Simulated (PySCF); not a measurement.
PySCF input (M06-2X/def2-TZVPD):

```python
from pyscf import gto, scf, dft

mol = gto.M(
    atom='''
    O    -1.29736548    0.95437683    0.35818968
    C    -0.86902835    0.07029536   -0.36861758
    B     0.67256538   -0.14630227   -0.45264912
    F     1.53000965   -0.76070056    0.29653957
    H    -1.53981979   -0.47897051   -1.05942239
    ''',
    basis='def2-tzvpd',
    charge=0,
    spin=1,
    verbose=4,
)

mf = dft.UKS(mol, xc='m062x').density_fit(auxbasis='def2-universal-jkfit')
mf.grids.level = 4
mf.conv_tol = 1e-9
mf.max_cycle = 100
mf.max_memory = 1500
mf.kernel()
if not mf.converged:
    mf = mf.newton()
    mf.kernel(mf.make_rdm1())
for _ in range(2):
    mo, _, stable, _ = mf.stability(return_status=True)
    if stable:
        break
    mf.kernel(mf.make_rdm1(mo, mf.mo_occ))
mf.analyze()
```

Output:

```
PySCF version 2.14.0

[INPUT] verbose = 4
[INPUT] num. atoms = 5
[INPUT] num. electrons = 29
[INPUT] charge = 0
[INPUT] spin (= nelec alpha-beta = 2S) = 1
[INPUT] symmetry False subgroup None
[INPUT] Mole.unit = angstrom
[INPUT] Symbol           X                Y                Z      unit          X                Y                Z       unit  Magmom
[INPUT]  1 O     -1.297365480000   0.954376830000   0.358189680000 AA   -2.451665440665   1.803510828331   0.676880395846 Bohr   0.0
[INPUT]  2 C     -0.869028350000   0.070295360000  -0.368617580000 AA   -1.642225575983   0.132838978228  -0.696586270900 Bohr   0.0
[INPUT]  3 B      0.672565380000  -0.146302270000  -0.452649120000 AA    1.270964369064  -0.276471221702  -0.855382867325 Bohr   0.0
[INPUT]  4 F      1.530009650000  -0.760700560000   0.296539570000 AA    2.891299206442  -1.437515721203   0.560378572396 Bohr   0.0
[INPUT]  5 H     -1.539819790000  -0.478970510000  -1.059422390000 AA   -2.909837684285  -0.905123085643  -2.002018167332 Bohr   0.0

nuclear repulsion = 88.1134879603988
number of shells = 59
number of NR pGTOs = 225
number of NR cGTOs = 163
basis = def2-tzvpd
ecp = {}

******** <class 'pyscf.df.df_jk.DFUKS'> ********
method = DFUKS
initial guess = minao
damping factor = 0
level_shift factor = 0
DIIS = <class 'pyscf.scf.diis.CDIIS'>
diis_start_cycle = 1
diis_space = 8
diis_damp = 0
SCF conv_tol = 1e-09
SCF conv_tol_grad = None
SCF max_cycles = 100
direct_scf = False
number electrons alpha = 15  beta = 14
XC library pyscf.dft.libxc version 7.1.2
    S. Lehtola, C. Steigemann, M. J. T. Oliveira, and M. A. L. Marques,  SoftwareX 7, 1–5 (2018)
XC functionals = m062x
    Y. Zhao and D. G. Truhlar,  Theor. Chem. Acc. 120, 215 (2008)
    Y. Zhao and D. G. Truhlar,  Theor. Chem. Acc. 120, 215 (2008)
radial grids:
    Treutler-Ahlrichs [JCP 102, 346 (1995); DOI:10.1063/1.469408] (M4) radial grids

becke partition: Becke, JCP 88, 2547 (1988); DOI:10.1063/1.454033
pruning grids: <function nwchem_prune>
grids dens level: 4
symmetrized grids: False
atomic radii adjust function: <function treutler_atomic_radii_adjust>
small_rho_cutoff = 0
Set gradient conv threshold to 3.16228e-05
tot grids = 129520
******** <class 'pyscf.df.df.DF'> ********
auxbasis = def2-universal-jkfit
init E= -239.059673188717
  alpha nocc = 15  HOMO = -0.158473335325223  LUMO = -0.0703835709898648
  beta  nocc = 14  HOMO = -0.332817332706288  LUMO = -0.158473335325223

WARN: HOMO -0.158473335325223 >= LUMO -0.158473335325223
[...]
  beta  nocc = 14  HOMO = -0.344082874479902  LUMO = -0.0786611950954423
  HOMO = -0.274380872992  LUMO = -0.0786611950954  gap/eV = 5.32580
Extra cycle  E= -238.585188516613  delta_E= -8.41e-11  |g|= 9.25e-06  |ddm|= 1.69e-05
converged SCF energy = -238.585188516613  <S^2> = 0.76567355  2S+1 = 2.0156126
uhf_internal: lowest eigs of H = [0.15667066 0.17660587 0.23640392]
<class 'pyscf.df.df_jk.DFUKS'> wavefunction is stable in the internal stability analysis
**** SCF Summaries ****
Total Energy =                        -238.585188516613357
Nuclear Repulsion Energy =              88.113487960398757
One-electron Energy =                 -501.786493988042423
Two-electron Energy =                  175.087817511030295
Two-electron Coulomb Energy =          203.870851314073406
DFT Exchange-Correlation Energy =      -28.783033803043118
HOMO-LUMO gap [eV] =                     5.325803706953905
**** MO energy ****
                             alpha | beta                alpha | beta
MO #1   energy= -25.3114024037696  | -25.3093927256076  occ= 1 | 1
MO #2   energy= -19.6499079305283  | -19.647110756419   occ= 1 | 1
MO #3   energy= -10.6372437498238  | -10.6362166116316  occ= 1 | 1
MO #4   energy= -7.15893274401363  | -7.15242758495383  occ= 1 | 1
MO #5   energy= -1.42084523723651  | -1.41549226484655  occ= 1 | 1
MO #6   energy= -1.18673214109107  | -1.17882741615437  occ= 1 | 1
MO #7   energy= -0.751100190654043 | -0.737896449419868 occ= 1 | 1
MO #8   energy= -0.694003875328157 | -0.688186923447695 occ= 1 | 1
MO #9   energy= -0.625445361664281 | -0.610611318052761 occ= 1 | 1
MO #10  energy= -0.608935785790943 | -0.603409839974131 occ= 1 | 1
MO #11  energy= -0.578530911117031 | -0.568631554442831 occ= 1 | 1
MO #12  energy= -0.539612028079237 | -0.530545276203618 occ= 1 | 1
MO #13  energy= -0.488915359622951 | -0.465795276036317 occ= 1 | 1
MO #14  energy= -0.358684582416529 | -0.344082874479902 occ= 1 | 1
MO #15  energy= -0.274380872992023 | -0.0786611950954423 occ= 1 | 0
MO #16  energy= -0.038194856238846 | -0.0277336387007909 occ= 0 | 0
MO #17  energy= -0.021565601932919 | -0.0138619452991865 occ= 0 | 0
MO #18  energy= 0.0200905454022824 | 0.0284271901818117 occ= 0 | 0
MO #19  energy= 0.0364594900716892 | 0.045326554788278  occ= 0 | 0
MO #20  energy= 0.0560004605820066 | 0.0653287779826684 occ= 0 | 0
MO #21  energy= 0.0625650839155256 | 0.0696235378229851 occ= 0 | 0
MO #22  energy= 0.0833746508246269 | 0.0818220856462957 occ= 0 | 0
MO #23  energy= 0.09033527931781   | 0.0911426248144989 occ= 0 | 0
MO #24  energy= 0.101856108456925  | 0.0992896126464693 occ= 0 | 0
MO #25  energy= 0.105185760190729  | 0.104661905600785  occ= 0 | 0
MO #26  energy= 0.130237771253233  | 0.113174754654152  occ= 0 | 0
MO #27  energy= 0.145801368602252  | 0.140128858644004  occ= 0 | 0
MO #28  energy= 0.150416130480263  | 0.150176381706812  occ= 0 | 0
MO #29  energy= 0.165446066366391  | 0.153104165573411  occ= 0 | 0
MO #30  energy= 0.173691386163319  | 0.166959807004     occ= 0 | 0
MO #31  energy= 0.193865079180745  | 0.181542255587537  occ= 0 | 0
MO #32  energy= 0.214941996981991  | 0.192593577853681  occ= 0 | 0
MO #33  energy= 0.228719629732814  | 0.215941341760061  occ= 0 | 0
MO #34  energy= 0.230485585127094  | 0.230609515872925  occ= 0 | 0
MO #35  energy= 0.25234872867809   | 0.237913632279629  occ= 0 | 0
MO #36  energy= 0.25663773015639   | 0.244707088744253  occ= 0 | 0
MO #37  energy= 0.274682228454492  | 0.275044946388611  occ= 0 | 0
MO #38  energy= 0.286387228840501  | 0.28304830974309   occ= 0 | 0
MO #39  energy= 0.300662380322454  | 0.300991079733154  occ= 0 | 0
MO #40  energy= 0.31574340380552   | 0.313878433781873  occ= 0 | 0
MO #41  energy= 0.332409660098326  | 0.332563511962442  occ= 0 | 0
MO #42  energy= 0.338671006926085  | 0.336987619924301  occ= 0 | 0
MO #43  energy= 0.356995529250757  | 0.355173680893364  occ= 0 | 0
MO #44  energy= 0.38793533010881   | 0.386654669435878  occ= 0 | 0
MO #45  energy= 0.398712954389586  | 0.394211932458477  occ= 0 | 0
MO #46  energy= 0.409554794598917  | 0.408841422416673  occ= 0 | 0
MO #47  energy= 0.445114711759268  | 0.443691048043246  occ= 0 | 0
MO #48  energy= 0.465718191504138  | 0.455277430670481  occ= 0 | 0
MO #49  energy= 0.477060186645061  | 0.47680298280023   occ= 0 | 0
MO #50  energy= 0.490272080159037  | 0.487051280241041  occ= 0 | 0
MO #51  energy= 0.507453634787196  | 0.501445578034636  occ= 0 | 0
MO #52  energy= 0.530057422851634  | 0.524599919861813  occ= 0 | 0
MO #53  energy= 0.556715961424162  | 0.548121557273177  occ= 0 | 0
MO #54  energy= 0.56833377986666   | 0.563162621155368  occ= 0 | 0
MO #55  energy= 0.574506813005825  | 0.565186958342672  occ= 0 | 0
MO #56  energy= 0.58697110215359   | 0.574365896207114  occ= 0 | 0
MO #57  energy= 0.608952913817309  | 0.598222567516637  occ= 0 | 0
MO #58  energy= 0.610511394151361  | 0.605297792262581  occ= 0 | 0
MO #59  energy= 0.632673240261164  | 0.62181399618665   occ= 0 | 0
MO #60  energy= 0.635252779777694  | 0.630499209958625  occ= 0 | 0
MO #61  energy= 0.651922249641266  | 0.641098130619618  occ= 0 | 0
MO #62  energy= 0.673278365327105  | 0.660574378404091  occ= 0 | 0
MO #63  energy= 0.691063859591073  | 0.677741997813466  occ= 0 | 0
MO #64  energy= 0.707426998713337  | 0.697967065773355  occ= 0 | 0
MO #65  energy= 0.727713233888201  | 0.721990999767036  occ= 0 | 0
MO #66  energy= 0.841143595324551  | 0.808374563478709  occ= 0 | 0
MO #67  energy= 0.849729753181219  | 0.833135329819629  occ= 0 | 0
MO #68  energy= 0.876137297078042  | 0.866692788079131  occ= 0 | 0
MO #69  energy= 0.904979151798485  | 0.897643116887908  occ= 0 | 0
MO #70  energy= 0.922186114493919  | 0.912878579178511  occ= 0 | 0
MO #71  energy= 0.938339038471504  | 0.918624257264583  occ= 0 | 0
MO #72  energy= 0.974038312265414  | 0.963130183691259  occ= 0 | 0
MO #73  energy= 1.01410478927817   | 0.987740704513853  occ= 0 | 0
MO #74  energy= 1.01794815978473   | 1.00286811891015   occ= 0 | 0
MO #75  energy= 1.03897740458537   | 1.0366654933133    occ= 0 | 0
MO #76  energy= 1.07276914471431   | 1.0702108845917    occ= 0 | 0
MO #77  energy= 1.11617236182253   | 1.10382723862523   occ= 0 | 0
MO #78  energy= 1.12864058294625   | 1.11418015928773   occ= 0 | 0
MO #79  energy= 1.16303528136745   | 1.15074920050596   occ= 0 | 0
MO #80  energy= 1.1859873536519    | 1.18318022401055   occ= 0 | 0
MO #81  energy= 1.21670252803854   | 1.21311211977599   occ= 0 | 0
MO #82  energy= 1.2999637177706    | 1.28669995689084   occ= 0 | 0
MO #83  energy= 1.35578705868792   | 1.34781255836961   occ= 0 | 0
MO #84  energy= 1.43393082053116   | 1.43065318626857   occ= 0 | 0
MO #85  energy= 1.55680015553178   | 1.54339337941197   occ= 0 | 0
MO #86  energy= 1.66482115791357   | 1.6564291399331    occ= 0 | 0
MO #87  energy= 1.70262646379868   | 1.69264277159387   occ= 0 | 0
MO #88  energy= 1.73044345844089   | 1.73194763797522   occ= 0 | 0
MO #89  energy= 1.75220925331726   | 1.75128035893393   occ= 0 | 0
MO #90  energy= 1.77944078559319   | 1.78183336521266   occ= 0 | 0
MO #91  energy= 1.79998868279178   | 1.80340459963832   occ= 0 | 0
MO #92  energy= 1.84488611535144   | 1.84515498929568   occ= 0 | 0
MO #93  energy= 1.86809064525359   | 1.87416034139393   occ= 0 | 0
MO #94  energy= 1.88409747471776   | 1.89296726026805   occ= 0 | 0
MO #95  energy= 1.90735186017888   | 1.91672185441624   occ= 0 | 0
MO #96  energy= 1.95511434165671   | 1.95662458071223   occ= 0 | 0
MO #97  energy= 1.968214931116     | 1.96882632030519   occ= 0 | 0
MO #98  energy= 1.99198838512648   | 1.99356914945728   occ= 0 | 0
MO #99  energy= 2.02543116888813   | 2.02386507726456   occ= 0 | 0
MO #100 energy= 2.03074988725307   | 2.03031763166993   occ= 0 | 0
MO #101 energy= 2.08546969710416   | 2.08838238509365   occ= 0 | 0
MO #102 energy= 2.22258245972876   | 2.2227507053334    occ= 0 | 0
MO #103 energy= 2.27739157707818   | 2.28107192582371   occ= 0 | 0
MO #104 energy= 2.30828747204843   | 2.31325913741377   occ= 0 | 0
[...]
```

It need not be the lowest isomer of its formula.
